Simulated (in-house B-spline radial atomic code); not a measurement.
Response and correlation along the 62-electron series, closed shell [Kr] 4d10 4f14 5s2; the second-order energy is extrapolated in partial waves. Computed with a B-spline radial code for spherical atoms: relativistic RPA and second-order many-body perturbation theory on Dirac-Hartree-Fock.

For ions that NIST doesn't list, the configuration is carried over from the isoelectronic series.

```csv
ion,Z,dipole polarisability (bohr³),quadrupole polarisability (bohr⁵),ratio of RPA to uncoupled dipole,second order correlation energy (Eh),C6 of two such ions (Eh bohr⁶)
Ds48+,110,0.035897,0.0030156,0.99673,-4.6746,0.011818
Rg49+,111,?,?,?,?,?
Cn50+,112,0.031591,0.0024514,0.99949,-4.7013,0.009751
Fl52+,114,?,?,?,?,?
Mc53+,115,0.026241,0.0018088,1.0041,-4.746,0.0073613
Lv54+,116,0.024712,0.0016373,1.0058,-4.7623,0.0067154
Ts55+,117,0.023289,0.0014831,1.0076,-4.7794,0.0061312
Og56+,118,0.021969,0.0013445,1.0095,-4.7976,0.0056025
```

(1) Fill in the row of Rg49+.

(2) Fill in the row of Fl52+.

(3) How fast does the dipole polarisability fall along the series?

## Answers

(1) dipole polarisability (bohr³): 0.03366; quadrupole polarisability (bohr⁵): 0.0027176; ratio of RPA to uncoupled dipole: 0.99807; second order correlation energy (Eh): -4.6877; C6 of two such ions (Eh bohr⁶): 0.010729.

(2) dipole polarisability (bohr³): 0.027895; quadrupole polarisability (bohr⁵): 0.0020001; ratio of RPA to uncoupled dipole: 1.0025; second order correlation energy (Eh): -4.7304; C6 of two such ions (Eh bohr⁶): 0.0080773.

(3) From 0.0359 to 0.02197 bohr³; a fit of its logarithm against log Z from Z = 110 to 118 has slope -7.00.

Time and hardware: 8 timed runs behind this took 7.5 to 15 s of wall time each (median 13 s), on one thread (processor not recorded).
